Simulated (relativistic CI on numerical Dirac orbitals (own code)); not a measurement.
**Forbidden lines of Fl⁴³⁺**

Method of calculation: Dirac-Coulomb-Breit CI, orbitals from a KLI potential per configuration, a model potential for QED, unscaled Slater integrals (own radial code, finite nucleus).

Configuration list (outside the closed core [Kr] 4d10 4f14): 5s²5p⁶5d³, 5s²5p⁶5d²5f, 5s²5p⁵5d⁴, 5s²5p⁶5d²5g, 5s²5p⁶5d²6s, 5s²5p⁵5d³5f, 5s5p⁶5d⁴, 5s²5p⁶5d5f6s, 5s²5p⁵5d³5g, 5s²5p⁶5d²6p, 5s5p⁶5d³5f, 5s²5p⁶5d5f5g, 5s²5p⁶5d6s6p, 5s²5p⁶5d²6d, 5s5p⁶5d³5g, 5s²5p⁶5d²7s, 5s²5p⁶5d²6g, 5s5p⁶5d³6s, 5s²5p⁶5d²7d, 5s²5p⁶5d²8s, 5s²5p⁶5d²8d, 5s²5p⁶5d5f², 5s²5p⁶5f³, 5s²5p⁶5f²5g, 5s²5p⁶5f²6s, 5s²5p⁵5d5f³, 5s²5p⁶5d6s², 5s²5p⁶5f6s², 5s²5p⁶5g6s², 5s²5p⁵5d5f6s², 5s²5p⁶5d6p², 5s²5p⁶5f6p², 5s²5p⁶5g6p², 5s²5p⁶6s6p², 5s²5p⁵5d5f6p². Double excitations out of closed p, d and f shells are left out; levels of such configurations are missing from the list, as are those of other unlisted configurations, and high levels can miss mixing partners. These lack a partner that the ground configuration has and come out too high: 5s²5p⁵5d³5g, 5s²5p⁶5d²6p, 5s5p⁶5d³5f, 5s²5p⁶5d²6d, 5s5p⁶5d³5g.

```tsv
λ vac (nm)	Lower	Upper	Type	A (s⁻¹)	log gf
3.4458	5s²5p⁶5d³ ²D3/2 [1]	5s²5p⁶5d²6s ⁴P1/2 [190]	E2	2.45e+08	-4.06
3.5001	5s²5p⁶5d³ ⁴F5/2 [2]	5s²5p⁶5d²6s ⁴F7/2 [221]	E2	1.82e+08	-3.57
3.5147	5s²5p⁶5d³ ²D3/2 [1]	5s²5p⁶5d²6s ²F5/2 [183]	E2	2.94e+08	-3.49
3.5182	5s²5p⁶5d³ ⁴P3/2 [3]	5s²5p⁶5d²6s ⁴F7/2 [221]	E2	7.40e+07	-3.96
3.5277	5s²5p⁶5d³ ²D3/2 [1]	5s²5p⁶5d²6s ⁴F3/2 [182]	E2	1.01e+08	-4.12
3.5295	5s²5p⁶5d³ ²H9/2 [4]	5s²5p⁶5d²6s ⁴F5/2 [222]	E2	1.56e+08	-3.76
3.5369	5s²5p⁶5d³ ²H9/2 [4]	5s²5p⁶5d²6s ⁴F7/2 [221]	E2	3.51e+07	-4.28
3.5384	5s²5p⁶5d³ ²G7/2 [6]	5s²5p⁶5d²6s ⁴F7/2 [221]	E2	5.00e+07	-4.12
3.9008	5s²5p⁶5d³ ⁴F5/2 [2]	5s²5p⁶5d²6s ⁴P1/2 [190]	E2	5.58e+07	-4.59
3.9893	5s²5p⁶5d³ ⁴F5/2 [2]	5s²5p⁶5d²6s ²F5/2 [183]	E2	4.92e+07	-4.15
4.0017	5s²5p⁶5d³ ⁴F7/2 [8]	5s²5p⁶5d²6s ⁴F5/2 [222]	E2	1.84e+08	-3.58
4.0060	5s²5p⁶5d³ ⁴F5/2 [2]	5s²5p⁶5d²6s ⁴F3/2 [182]	E2	1.24e+08	-3.92
4.0111	5s²5p⁶5d³ ⁴F7/2 [8]	5s²5p⁶5d²6s ⁴F7/2 [221]	E2	8.16e+07	-3.80
4.0128	5s²5p⁶5d³ ⁴P3/2 [3]	5s²5p⁶5d²6s ²F5/2 [183]	E2	1.74e+07	-4.60
4.0297	5s²5p⁶5d³ ⁴P3/2 [3]	5s²5p⁶5d²6s ⁴F3/2 [182]	E2	1.12e+08	-3.96
4.0362	5s²5p⁶5d³ ⁴F9/2 [9]	5s²5p⁶5d²6s ⁴F7/2 [221]	E2	1.08e+08	-3.68
4.0372	5s²5p⁶5d³ ²H9/2 [4]	5s²5p⁶5d²6s ²F5/2 [183]	E2	2.21e+08	-3.49
4.0392	5s²5p⁶5d³ ²G7/2 [6]	5s²5p⁶5d²6s ²F5/2 [183]	E2	1.16e+08	-3.77
4.0460	5s²5p⁶5d³ ⁴P3/2 [10]	5s²5p⁶5d²6s ⁴F5/2 [222]	E2	9.10e+07	-3.87
4.0562	5s²5p⁶5d³ ⁴P1/2 [5]	5s²5p⁶5d²6s ⁴F3/2 [182]	E2	6.06e+07	-4.22
4.0563	5s²5p⁶5d³ ²G7/2 [6]	5s²5p⁶5d²6s ⁴F3/2 [182]	E2	8.58e+07	-4.07
4.0570	5s²5p⁶5d³ ²D5/2 [7]	5s²5p⁶5d²6s ⁴P1/2 [190]	E2	3.44e+08	-3.77
4.0798	5s²5p⁶5d³ ²H11/2 [13]	5s²5p⁶5d²6s ⁴F7/2 [221]	E2	4.70e+07	-4.03
22.387	5s²5p⁶5d³ ⁴F7/2 [8]	5s²5p⁶5d³ ²D5/2 [19]	M1	2.79e+05	-4.90
23.848	5s²5p⁶5d³ ⁴P3/2 [10]	5s²5p⁶5d³ ²D5/2 [19]	M1	5.28e+05	-4.57
24.331	5s²5p⁶5d³ ⁴P5/2 [11]	5s²5p⁶5d³ ²D5/2 [19]	M1	4.94e+05	-4.58
25.078	5s²5p⁶5d³ ²G7/2 [6]	5s²5p⁶5d³ ²F5/2 [15]	M1	2.40e+05	-4.87
25.127	5s²5p⁶5d³ ²G7/2 [6]	5s²5p⁶5d³ ²F7/2 [14]	M1	1.77e+05	-4.87
25.552	5s²5p⁶5d³ ⁴F5/2 [2]	5s²5p⁶5d³ ⁴P3/2 [10]	M1	3.93e+05	-4.81
25.571	5s²5p⁶5d³ ²D5/2 [7]	5s²5p⁶5d³ ²D3/2 [16]	M1	4.92e+05	-4.71
25.722	5s²5p⁶5d³ ⁴P3/2 [10]	5s²5p⁶5d³ ²P3/2 [18]	M1	6.18e+05	-4.61
25.972	5s²5p⁶5d³ ⁴P3/2 [3]	5s²5p⁶5d³ ⁴P5/2 [11]	M1	5.57e+05	-4.47
26.285	5s²5p⁶5d³ ⁴P5/2 [11]	5s²5p⁶5d³ ²P3/2 [18]	M1	5.26e+05	-4.66
26.316	5s²5p⁶5d³ ⁴F7/2 [8]	5s²5p⁶5d³ ²G9/2 [17]	M1	8.95e+05	-4.03
26.546	5s²5p⁶5d³ ⁴P3/2 [3]	5s²5p⁶5d³ ⁴P3/2 [10]	M1	9.43e+05	-4.40
26.579	5s²5p⁶5d³ ²H9/2 [4]	5s²5p⁶5d³ ²H11/2 [13]	M1	3.20e+05	-4.39
27.100	5s²5p⁶5d³ ⁴P1/2 [5]	5s²5p⁶5d³ ²P1/2 [12]	M1	9.88e+05	-4.66
27.434	5s²5p⁶5d³ ⁴F9/2 [9]	5s²5p⁶5d³ ²G9/2 [17]	M1	6.39e+05	-4.14
27.474	5s²5p⁶5d³ ⁴F5/2 [2]	5s²5p⁶5d³ ⁴F7/2 [8]	M1	1.15e+06	-3.98
28.317	5s²5p⁶5d³ ²D3/2 [1]	5s²5p⁶5d³ ⁴P3/2 [3]	M1	6.48e+05	-4.51
28.590	5s²5p⁶5d³ ²H9/2 [4]	5s²5p⁶5d³ ⁴F9/2 [9]	M1	5.36e+05	-4.18
28.693	5s²5p⁶5d³ ²G7/2 [6]	5s²5p⁶5d³ ⁴F9/2 [9]	M1	3.05e+05	-4.42
29.543	5s²5p⁶5d³ ²D3/2 [1]	5s²5p⁶5d³ ⁴F5/2 [2]	M1	8.37e+05	-4.18
30.027	5s²5p⁶5d³ ²G7/2 [6]	5s²5p⁶5d³ ⁴F7/2 [8]	M1	2.71e+05	-4.53
30.212	5s²5p⁶5d³ ²D5/2 [7]	5s²5p⁶5d³ ²F5/2 [15]	M1	2.54e+05	-4.68
```

Terms are leading LS components. Brackets give the number of a level in order of energy, since labels repeat. The list gives strong lines, with weight on those to low levels, among the lowest 400 of 8920 levels, so that lines to higher ones, which can be the strongest, are missing. Levels whose partners in the same complex of configurations lie outside the list can be far off, and so can their lines. Rates are taken at the computed energies, electric ones in the length gauge.

At this charge energies of transitions that change n are usually good to better than 1 %, and those within a shell (Δn = 0) to a few per cent.

LS names give the leading component of a level, which can be under half, so a name can repeat, a term be missing and a line seem to break the LS rules.

The calculation behind this took 14 s of wall time on one thread of Arm Neoverse V2. The host was shared with other jobs.
